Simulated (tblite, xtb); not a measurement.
C3H7, charge +1, singlet, at a GFN2-xTB geometry (a state made from the parent by changing its charge). Base run: GFN1-xTB (xtb).

Input for xtb:
```
$ xtb mol.xyz --gfn 1 --chrg 1 --json

# file mol.xyz
10

C      1.24701992     0.22197963     0.19072894
C      0.03215475    -0.27921982    -0.35640899
C     -1.27506950     0.02159251     0.12017772
H      1.91425546    -0.61745011     0.44033137
H      1.12260656     0.88662236     1.04259355
H      1.83835994     0.70493350    -0.60250462
H      0.10928443    -0.94898519    -1.21132822
H     -1.81431902    -0.91369587     0.33603075
H     -1.89021454     0.40868774    -0.70680523
H     -1.30460378     0.69377365     0.97469641
```

Programs used: tblite, xtb; a row that names a program was run with it.

The base run was repeated with changes; each row names its change, and settings that it needs were set with it.

| change | ΔE vs base (kJ/mol) | HOMO-LUMO gap (eV) | SCF cycles |
|---|---|---|---|
| base | 0.00 | 3.54 | 10 |
| program = tblite; method = gfn1 | 0.00 | - | - |
| gbsa = chcl3 | -217.4 | 3.56 | 9 |
| acc = 0.1 | 0.00 | 3.54 | 11 |
| acc = 0.0001 | 0.00 | 3.54 | 12 |
| program = tblite; method = gfn1; option = (--alpb, water) | -230.0 | - | - |
| acc = 1000 | 0.02 | 3.54 | 5 |
| program = tblite; method = gfn1; option = (--efield, 0,0,0.1) | 1.61 | - | - |
| program = tblite; method = gfn1; option = --grad | 0.00 | - | - |

ALPB and GBSA are two models with their own fitted parameters for each solvent, which aren't always the measured dielectric constant.
